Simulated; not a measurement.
Computed with an electronic-structure code on PBE0-D4/def2-TZVP structures; ΔE is electronic, products minus reactants. CCSD(T)/CBS adds triple-zeta CCSD(T) − MP2 to the extrapolated MP2 energy (def2 sets, frozen cores). DFT in def2-TZVPP. One conformer a species, not always the lowest.

Consider the ligand exchange at a B–C bond: `BC[SiH2]CC` + `FC([SiH3])S` → `BSC(F)[SiH3]` + `CC[SiH2]C`.

`BC[SiH2]CC`:

```xyz
16

B    -1.407   -1.407   -0.944
C    -0.027   -1.684   -0.350
Si    1.028   -0.137   -0.692
C     0.271    1.411    0.047
C    -0.039    1.294    1.536
H    -1.642   -1.656   -2.093
H    -2.257   -0.863   -0.296
H     0.001   -1.794    0.738
H     0.533   -2.492   -0.831
H     2.367   -0.383   -0.086
H     1.209    0.030   -2.160
H     0.966    2.239   -0.135
H    -0.639    1.653   -0.512
H    -0.778    0.512    1.729
H    -0.442    2.227    1.937
H     0.857    1.050    2.114
```

`FC([SiH3])S`:

Z-matrix (Å, degrees):
```
C
Si 1 1.900
S 1 1.790 2 111.9
F 1 1.390 2 109.9 3 -125.3
H 1 1.095 2 111.0 3 116.2
H 2 1.485 1 110.0 3 174.0
H 2 1.485 1 107.8 3 54.0
H 2 1.483 1 108.4 3 -65.4
H 3 1.345 1 97.3 2 -44.0
```

`BSC(F)[SiH3]`:

```xyz
11

B     1.613    1.831   -0.369
S     1.416    0.087   -0.236
C    -0.358   -0.188   -0.494
F    -0.573   -0.677   -1.772
Si   -1.034   -1.429    0.784
H     2.718    2.250   -0.214
H     0.674    2.533   -0.589
H    -0.851    0.785   -0.419
H    -0.931   -0.803    2.126
H    -2.453   -1.721    0.459
H    -0.222   -2.668    0.725
```

`CC[SiH2]C`:

Cartesian coordinates in Å:
```
C 0.431 -1.705 -0.456
C -0.709 -0.979 0.252
Si -0.785 0.861 -0.118
C 0.784 1.740 0.402
H 1.406 -1.312 -0.154
H 0.430 -2.775 -0.233
H 0.360 -1.597 -1.542
H -0.627 -1.108 1.337
H -1.672 -1.419 -0.029
H -0.997 1.056 -1.583
H -1.952 1.462 0.591
H 0.962 1.619 1.474
H 0.718 2.810 0.191
H 1.652 1.348 -0.132
```

```
         level  ΔE (kcal/mol)
        r2SCAN          -18.2
MP2/def2-TZVPP          -17.9
```

(1) What does CCSD(T)/CBS give? (Best estimate.)

Largest T1 diagnostic among the species: 0.014.

Results:

(1) The program gave: -17.6 kcal/mol. The listed levels differ from it by -0.6, -0.3 kcal/mol.

CCSD(T)/CBS has its own doubt, a few kJ/mol and more with outer-core shells, so smaller differences from it don't rank the levels.

Wall times of runs on species here (9 to 16 atoms): PBE0-D4/def2-TZVPP single point (4 runs), 1.9 to 4.9 s each; PBE0-D4/def2-TZVP relaxation (4 runs), 13 to 67 s each; CCSD(T)/def2-TZVPP single point (4 runs), 76 s to 21 min each; PBE0-D4/def2-TZVP vibrational analysis (3 runs), 1.9 to 2.7 min each. They ran on 2 to 4 threads of various Arm Neoverse and Intel Xeon processors (where recorded). Some hosts were shared, and the program was a development build.
